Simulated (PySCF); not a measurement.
Members of one series of related molecules.

All values: PBE0/pcSseg-1 (PySCF) at GFN2-xTB geometries, gas phase, one conformer each.

(1) Rank by the lowest Hirshfeld charge on any atom, lowest value first.
A. `O=C(C[SiH3])[C@@H](C[SiH3])C`
B. `C[C@@H](C(=O)C[SiH3])S(C)(=O)=O`
C. `ClC(Cl)([C@H](C)C(=O)C[SiH3])Cl`
D. `[SiH3]S[C@H](C)C(=O)C[SiH3]`
E. `C[C@@H](C(=O)C[SiH3])S(=O)(=O)O`

(2) Rank by the highest Hirshfeld charge on any atom, highest value first.
A. `C[C@@H](C(=O)C[SiH3])S(C)(=O)=O`
B. `[C@@H](C)(C(=O)C[SiH3])C#C`
C. `C[C@@H](C(=O)C[SiH3])S(=O)(=O)O`
D. `C[C@@H](CC#N)C(=O)C[SiH3]`

(3) Rank by LUMO energy, highest first.
A. `C[C@@H](C(=O)C[SiH3])S(C)(=O)=O`
B. `C[C@H](C[SiH3])C(=O)C[SiH3]`
C. `C/N=C\[C@H](C)C(=O)C[SiH3]`
D. `C#C[C@H](C)C(=O)C[SiH3]`
E. `N(=C\[C@@H](C)C(C[SiH3])=O)/[H]`
F. `C[C@@H](S[SiH3])C(=O)C[SiH3]`

Results:

(1) B (-0.312 e), E (-0.267 e), A (-0.244 e), C (-0.225 e), D (-0.180 e).

(2) C (+0.576 e), A (+0.529 e), D (+0.337 e), B (+0.327 e).

(3) B (-0.55 eV), D (-0.71 eV), C (-0.95 eV), E (-1.07 eV), F (-1.31 eV), A (-1.48 eV).

All values together:

```
                         SMILES                      change     formula  μ (D)  HOMO (eV)  LUMO (eV)  lowest IAO charge (e)  highest IAO charge (e)  lowest Hirshfeld charge (e)  highest Hirshfeld charge (e)
                 CCC(=O)C[SiH3]                      parent    C4H10OSi   2.74      -7.19      -0.43             -0.587 (C)             +0.622 (Si)                   -0.235 (O)                   +0.331 (Si)
        C#C[C@H](C)C(=O)C[SiH3]  H on C replaced by ethynyl    C6H10OSi   2.32      -7.19      -0.71             -0.584 (C)             +0.625 (Si)                   -0.230 (O)                   +0.327 (Si)
   C[C@@H](S[SiH3])C(=O)C[SiH3]    H on C replaced by SSiH3  C4H12OSSi2   3.81      -6.80      -1.31             -0.575 (C)             +0.623 (Si)                   -0.180 (O)                   +0.340 (Si)
  [H]/N=C/[C@@H](C)C(=O)C[SiH3]    H on C replaced by CH=NH   C5H11NOSi   1.93      -7.23      -1.07             -0.591 (C)             +0.626 (Si)                   -0.225 (O)                   +0.324 (Si)
C[C@@H](C(=O)C[SiH3])S(C)(=O)=O   H on C replaced by SO2CH3  C5H12O3SSi   2.36      -7.99      -1.48             -0.898 (O)              +1.976 (S)                   -0.312 (O)                    +0.529 (S)
      C[C@@H](CC#N)C(=O)C[SiH3]    H on C replaced by CH2CN   C6H11NOSi   4.11      -7.64      -0.98             -0.582 (C)             +0.624 (Si)                   -0.234 (N)                   +0.337 (Si)
    C[C@H](C[SiH3])C(=O)C[SiH3]  H on C replaced by CH2SiH3   C5H14OSi2   2.62      -7.02      -0.55             -0.589 (C)             +0.622 (Si)                   -0.244 (O)                   +0.328 (Si)
          C[C@H](S)C(=O)C[SiH3]       H on C replaced by SH   C4H10OSSi   1.83      -7.02      -0.90             -0.581 (C)             +0.620 (Si)                   -0.235 (O)                   +0.333 (Si)
     C/N=C\[C@H](C)C(=O)C[SiH3]   H on C replaced by CH=NMe   C6H13NOSi   3.47      -6.84      -0.95             -0.583 (C)             +0.624 (Si)                   -0.231 (O)                   +0.330 (Si)
C[C@H](C(=O)C[SiH3])C(Cl)(Cl)Cl     H on C replaced by CCl3  C5H9Cl3OSi   3.87      -7.49      -1.07             -0.588 (C)             +0.625 (Si)                   -0.225 (O)                   +0.335 (Si)
C[C@@H](C(=O)C[SiH3])S(=O)(=O)O     H on C replaced by SO3H  C4H10O4SSi   2.81      -7.71      -1.20             -0.869 (O)              +2.141 (S)                   -0.267 (O)                    +0.576 (S)
```

Conformers: `[CH3:1][CH2:2][C:3](=[O:4])[CH2:5][SiH3:6]` with C1–C2–C3–O4 13°, C2–C3–C5–Si6 94°; `[CH:1]#[C:2][C@H:3]([CH3:4])[C:5](=[O:6])[CH2:7][SiH3:8]` with C2–C3–C5–O6 164°, C3–C5–C7–Si8 95°; `[CH3:1][C@@H:2]([S:3][SiH3:4])[C:5](=[O:6])[CH2:7][SiH3:8]` with C1–C2–S3–Si4 77°, C1–C2–C5–O6 -67°, C2–C5–C7–Si8 -91°; `[H]/[N:4]=[CH:3]/[C@@H:2]([CH3:1])[C:5](=[O:6])[CH2:7][SiH3:8]` with C1–C2–C3–N4 142°, C1–C2–C5–O6 2°, C2–C5–C7–Si8 -110°; `[CH3:1][C@@H:2]([C:3](=[O:4])[CH2:5][SiH3:6])[S:7]([CH3:8])(=[O:9])=[O:10]` with C1–C2–C3–O4 -162°, C2–C3–C5–Si6 178°, C1–C2–S7–C8 167°; `[CH3:1][C@@H:2]([CH2:3][C:4]#[N:5])[C:6](=[O:7])[CH2:8][SiH3:9]` with C1–C2–C3–C4 -62°, C1–C2–C6–O7 -96°, C2–C6–C8–Si9 93°; `[CH3:1][C@H:2]([CH2:3][SiH3:4])[C:5](=[O:6])[CH2:7][SiH3:8]` with C1–C2–C3–Si4 65°, C1–C2–C5–O6 -116°, C2–C5–C7–Si8 108°; `[CH3:1][C@H:2]([SH:3])[C:4](=[O:5])[CH2:6][SiH3:7]` with C1–C2–S3–H -63°, C1–C2–C4–O5 25°, C2–C4–C6–Si7 91°; `[CH3:1]/[N:2]=[CH:3]\[C@H:4]([CH3:5])[C:6](=[O:7])[CH2:8][SiH3:9]` with N2–C3–C4–C5 -114°, C3–C4–C6–O7 71°, C4–C6–C8–Si9 88°; `[CH3:1][C@H:2]([C:3](=[O:4])[CH2:5][SiH3:6])[C:7]([Cl:8])([Cl:9])[Cl:10]` with C1–C2–C3–O4 -85°, C2–C3–C5–Si6 -108°; `[CH3:1][C@@H:2]([C:3](=[O:4])[CH2:5][SiH3:6])[S:7](=[O:8])(=[O:9])[OH:10]` with C1–C2–C3–O4 -115°, C2–C3–C5–Si6 101°, C1–C2–S7–O8 -170°, C2–S7–O10–H 112°.

Task: Give the shifts from the parent, `CCC(=O)C[SiH3]`.

Result: 
| SMILES | change in μ (D) | change in HOMO (eV) | change in LUMO (eV) |
| --- | --- | --- | --- |
| C#C[C@H](C)C(=O)C[SiH3] | -0.42 | 0.00 | -0.28 |
| C[C@@H](S[SiH3])C(=O)C[SiH3] | +1.07 | +0.39 | -0.88 |
| [H]/N=C/[C@@H](C)C(=O)C[SiH3] | -0.81 | -0.04 | -0.64 |
| C[C@@H](C(=O)C[SiH3])S(C)(=O)=O | -0.38 | -0.80 | -1.05 |
| C[C@@H](CC#N)C(=O)C[SiH3] | +1.37 | -0.45 | -0.55 |
| C[C@H](C[SiH3])C(=O)C[SiH3] | -0.12 | +0.17 | -0.12 |
| C[C@H](S)C(=O)C[SiH3] | -0.91 | +0.17 | -0.47 |
| C/N=C\[C@H](C)C(=O)C[SiH3] | +0.73 | +0.35 | -0.52 |
| C[C@H](C(=O)C[SiH3])C(Cl)(Cl)Cl | +1.13 | -0.30 | -0.64 |
| C[C@@H](C(=O)C[SiH3])S(=O)(=O)O | +0.07 | -0.52 | -0.77 |

Run times: 11 timed runs behind this (PBE0/pcSseg-1 NMR shielding; inputs of 16 to 22 atoms) needed 16 s to 3.6 min of wall time each (median 31 s), on one thread of Intel Xeon 6975P-C or Intel Xeon at 2.5 GHz. The hosts were shared with other jobs.
